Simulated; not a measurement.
CHNSi, SMILES `N#C[SiH]` (charge 0, multiplicity 3).

Cartesian coordinates (Å):
```xyz
4

N      1.9529    -0.2361     0.0224
C      0.8401     0.0150    -0.1844
Si    -0.8546     0.4882    -0.5784
H     -1.9384    -0.2671     0.0935
```
Charge 0, spin multiplicity 3.

### Question
Give the CASSCF energy and the corrected energy for the program with frozen-core SC-NEVPT2@CASSCF(2e,2o)/cc-pVTZ // PBE0-D3(BJ)/def2-TZVP.

### Answer

The CASSCF energy comes out as -381.7933 Ha and the corrected energy comes out as -382.2052 Ha.
